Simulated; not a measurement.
Reactions of CH₆F₂GeSi, SMILES `[CH3][Ge]([F])([F])[SiH3]`.

Program: an electronic-structure code. Geometries: PBE0-D4/def2-TZVP. ΔE: electronic, gas phase. CBS: MP2 limit from def2 TZ/QZ plus the TZ coupled-cluster correction, frozen cores. This one scheme is used for every species. Functionals use def2-TZVPP. def2 core potentials past Kr. For Br, Ge, In outer-core shells are correlated without core-valence functions, which leaves a few kJ/mol of doubt a bond. Scalar relativity is left out up to krypton. One conformer a species, not always the lowest.

```
                                                                                             reaction  ωB97M-V (kJ/mol)  PBE0-D4 (kJ/mol)  HF/CBS(def2) (kJ/mol)  r2SCAN-D4 (kJ/mol)  CCSD(T)/CBS(def2) (kJ/mol)
`[CH3][Ge]([F])([F])[SiH3]` + `[OH][In]([OH])[SH]` → `[OH][In]([SH])[O][SiH3]` + `[CH3][GeH]([F])[F]`               -90               -75                   -120                 -83                         -92
                           `[CH3][Ge]([F])([F])[SiH3]` + `BNC` → `BN(C)[SiH3]` + `[CH3][GeH]([F])[F]`               -21                -8                    -33                 -13                         -21
               `[CH3][Ge]([F])([F])[SiH3]` + `CBN[SiH3]` → `CBN([SiH3])[SiH3]` + `[CH3][GeH]([F])[F]`               -23               -12                    -33                 -16                         -24
                                `[CH3][Ge]([F])([F])[SiH3]` + CH₄ → `[CH3][Ge]([CH3])([F])[F]` + SiH₄                12                21                      4                  19                          12
                     `[CH3][Ge]([F])([F])[SiH3]` + `O[Si]Br` → `[SiH3]O[Si]Br` + `[CH3][GeH]([F])[F]`               -83               -68                   -111                 -76                         -84
      `[CH3][Ge]([F])([F])[SiH3]` + `FC[SiH2][SiH3]` → `FC[SiH]([SiH3])[SiH3]` + `[CH3][GeH]([F])[F]`                 9                 4                     10                   6                           7
                         `[CH3][Ge]([F])([F])[SiH3]` + `C=CCS` → `C=CCS[SiH3]` + `[CH3][GeH]([F])[F]`               -47               -43                    -48                 -46                         -47
```

Largest T1 diagnostic: 0.016, for `[OH][In]([OH])[SH]`.

Wall times of runs on species here (4 to 15 atoms): PBE0-D4/def2-TZVPP single point (17 runs), 0.25 to 9.6 s each on 2 to 4 threads, plus one NVIDIA H100 GPU for 2 of the runs; B97M-V/def2-TZVPP single point (14 runs), 1 to 22 s each on 2 to 4 threads, plus one NVIDIA H100 GPU for one of the runs; PBE0-D4/def2-TZVP relaxation (17 runs), 0.85 to 87 s each on 2 to 4 threads, plus one NVIDIA H100 GPU for 3 of the runs; PBE0-D4/def2-TZVP vibrational analysis (14 runs), 1.7 s to 3.8 min each on 2 to 4 threads, plus one NVIDIA H100 GPU for one of the runs. They ran on various AMD EPYC, Arm Neoverse and Intel Xeon processors (where recorded). Some hosts and some GPUs were shared, so the times are rough. The program was a development build.
